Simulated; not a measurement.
Computed with an electronic-structure code on PBE0-D4/def2-TZVP structures; ΔE is electronic, products minus reactants. CCSD(T)/CBS adds triple-zeta CCSD(T) − MP2 to the extrapolated MP2 energy (def2 sets, frozen cores). This one scheme is used for every species. Functionals use def2-TZVPP. HSE06 is defined as in plane-wave codes. For Br outer-core shells are correlated without core-valence functions, which leaves a few kJ/mol of doubt a bond. Scalar relativity is left out up to krypton. Each species was taken in one conformer, which may not be the lowest.

Consider the substitution at a C–Br bond: `[SiH3][Si@H]1O[C@@H]1Br` + NH₃ → `N[C@H]1O[Si@@H]1[SiH3]` + HBr.

| level | ΔE (kcal/mol) | difference from CCSD(T)/CBS |
| --- | --- | --- |
| revPBE-D4 | -0.4 | -0.3 |
| B97M-V | -0.9 | -0.8 |
| HSE06-D4 | -0.9 | -0.8 |
| ωB97X-V | -1.5 | -1.4 |
| ωB97M-V | -1.0 | -0.9 |
| revPBE | 0.1 | 0.2 |
| BLYP | -0.4 | -0.3 |
| r2SCAN | -0.7 | -0.6 |
| r2SCANh | -0.9 | -0.8 |
| r2SCAN0 | -1.2 | -1.1 |
| RPA@PBE/def2-TZVPP | -0.5 | -0.4 |
| HF/def2-SVP | -6.6 | -6.5 |
| MP2/def2-TZVPP | 0.4 | 0.5 |
| CCSD/def2-TZVPP | -1.1 | -1.0 |
| SCS-MP2/def2-QZVPP | 0.3 | 0.4 |
| CCSD/CBS(def2) | -0.5 | -0.4 |
| CCSD(T)/CBS | -0.1 | 0 |

Largest T1 diagnostic among the species: 0.015.

In def2-TZVPP, CCSD(T) changes the Hartree–Fock value by +1.7 kcal/mol (the triples alone add +0.4 kcal/mol) and MP2 changes it by +2.7 kcal/mol. At CCSD(T), def2-SVP lies −5.9 kcal/mol from the extrapolated value and def2-TZVPP −0.6 kcal/mol. From BLYP to BHLYP (50 % exact exchange), in def2-TZVPP and without D4, ΔE moves by −1.5 kcal/mol.

CCSD(T)/CBS has its own doubt, a few kJ/mol and more with outer-core shells, so smaller differences from it don't rank the levels.

Wall-clock times of runs on species here (2 to 12 atoms): revPBE-D4/def2-TZVPP single point (4 runs), 0.56 to 3.3 s each on 2 to 4 threads; B97M-V/def2-TZVPP single point (4 runs), 1.2 to 11 s each on 2 to 4 threads; CCSD(T)/def2-QZVPP single point (2 runs), 6.5 to 10 s each on 2 threads; CCSD(T)/def2-TZVPP single point (4 runs), 0.89 s to 3.5 min each on 2 to 4 threads. They ran on various AMD EPYC, Arm Neoverse and Intel Xeon processors. The hosts were shared, so the times are rough. The program was a development build.
